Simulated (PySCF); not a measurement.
Molecule: `CC[CH2][GeH2][O][GeH3]`, C₃H₁₂Ge₂O.

Molfile (atoms numbered from 1):
```
C3H12Ge2O
     RDKit          3D

 18 17  0  0  0  0  0  0  0  0999 V2000
   -2.9296   -0.9762   -0.3580 C   0  0  0  0  0  0  0  0  0  0  0  0
   -1.8775    0.1109   -0.1967 C   0  0  0  0  0  0  0  0  0  0  0  0
   -1.1123    0.4029   -1.4838 C   0  0  0  0  0  0  0  0  0  0  0  0
    0.2742    1.7634   -1.2772 Ge  0  0  0  0  0  4  0  0  0  0  0  0
    1.4121    1.2406   -0.0050 O   0  0  0  0  0  0  0  0  0  0  0  0
    2.4256   -0.2133    0.0570 Ge  0  0  0  0  0  4  0  0  0  0  0  0
   -3.4647   -1.1656    0.5854 H   0  0  0  0  0  0  0  0  0  0  0  0
   -2.4729   -1.9263   -0.6793 H   0  0  0  0  0  0  0  0  0  0  0  0
   -3.6783   -0.6977   -1.1171 H   0  0  0  0  0  0  0  0  0  0  0  0
   -2.3565    1.0378    0.1646 H   0  0  0  0  0  0  0  0  0  0  0  0
   -1.1640   -0.1784    0.5938 H   0  0  0  0  0  0  0  0  0  0  0  0
   -1.7972    0.7376   -2.2830 H   0  0  0  0  0  0  0  0  0  0  0  0
   -0.6278   -0.5142   -1.8634 H   0  0  0  0  0  0  0  0  0  0  0  0
   -0.2967    3.0997   -0.7680 H   0  0  0  0  0  0  0  0  0  0  0  0
    1.0611    1.9628   -2.5938 H   0  0  0  0  0  0  0  0  0  0  0  0
    3.3343   -0.0510    1.2845 H   0  0  0  0  0  0  0  0  0  0  0  0
    1.5269   -1.4613    0.2027 H   0  0  0  0  0  0  0  0  0  0  0  0
    3.2562   -0.3230   -1.2405 H   0  0  0  0  0  0  0  0  0  0  0  0
  1  2  1  0
  2  3  1  0
  3  4  1  0
  4  5  1  0
  5  6  1  0
  1  7  1  0
  1  8  1  0
  1  9  1  0
  2 10  1  0
  2 11  1  0
  3 12  1  0
  3 13  1  0
  4 14  1  0
  4 15  1  0
  6 16  1  0
  6 17  1  0
  6 18  1  0
M  END
```

Geometry PBE0-D3(BJ)/def2-SVP throughout; GIAO in PySCF 2.14.0 with density-fitted response routines, gas phase, one conformer, non-relativistic; equivalent atoms averaged; basis pcSseg-1.

Question: How do the absolute shieldings σ depend on the functional? (a selection of nuclei; ppm; last column core-seconds on shared hosts with different chips, so compare them loosely; the GGAs took longer than the global hybrids here, which isn't the general rule, and the cause wasn't traced)

Answer: 
```tsv
functional	kind	C1	C2	C3	Ge6	O5	H14/H15	H10/H11	H7/H8/H9	H12/H13	core-s
HF	Hartree–Fock	171.2	173.2	176.2	1593.6	385.1	27.15	30.43	30.57	31.33	23
LDA	LDA	161.7	160.0	154.9	1300.8	333.0	25.14	29.25	29.76	29.86	43
PBE	GGA	159.8	157.8	155.8	1346.3	327.9	25.86	29.65	30.11	30.32	52
BLYP	GGA	154.2	151.6	149.5	1334.7	320.2	26.09	29.80	30.25	30.48	52
BP86	GGA	159.4	157.6	155.3	1338.6	326.3	25.88	29.72	30.18	30.37	55
OPBE	GGA	165.5	164.1	164.0	1370.0	331.0	26.09	29.71	30.18	30.42	52
KT2	GGA	162.7	160.6	159.6	1404.8	329.7	25.87	29.61	30.08	30.30	47
KT3	GGA	161.6	159.2	159.6	1411.7	326.0	26.31	29.78	30.23	30.51	47
B97-D	GGA	158.4	156.3	154.8	1353.1	322.5	26.15	29.85	30.30	30.53	48
B3LYP	global hybrid	158.7	157.3	156.1	1386.1	338.1	26.29	29.89	30.28	30.62	31
PBE0	global hybrid	164.6	164.1	163.4	1411.2	348.0	26.16	29.81	30.19	30.54	30
mPW1PW91	global hybrid	163.6	163.2	162.6	1404.7	346.4	26.23	29.87	30.24	30.60	31
WP04	global hybrid	151.6	149.3	149.8	1380.5	319.1	27.07	30.16	30.53	30.87	37
B97-2	global hybrid	163.6	162.7	162.5	1407.5	342.0	26.33	29.91	30.29	30.64	37
BHandHLYP	global hybrid	163.9	163.9	164.2	1465.2	359.5	26.59	30.05	30.34	30.84	36
CAM-B3LYP	range-separated hybrid	162.7	162.2	161.1	1401.9	352.6	26.28	29.88	30.23	30.64	52
wB97X-D	range-separated hybrid	164.7	164.8	164.6	1411.8	350.8	26.34	29.97	30.30	30.73	51
LC-wPBE	range-separated hybrid	170.1	171.1	171.0	1411.2	366.7	26.37	29.97	30.27	30.72	66
```

Question: Which nucleus among those listed moves most, in ppm?

Answer: Ge6 (germanium bonded to O, 3 H): from 1300.8 ppm with LDA to 1593.6 ppm with HF. The smallest spread is 0.81 ppm, at H7/H8/H9. Proton shifts span only some 12 ppm, so a few tenths of a ppm matter as much there as several ppm in carbon.

Relativistic effects, spin–orbit coupling among them, are left out; they matter for Ge and for the light atoms bonded to it.

Hardware used for the timed runs behind this: one thread of Arm Neoverse V1 (where recorded). Some machines were shared with other jobs.
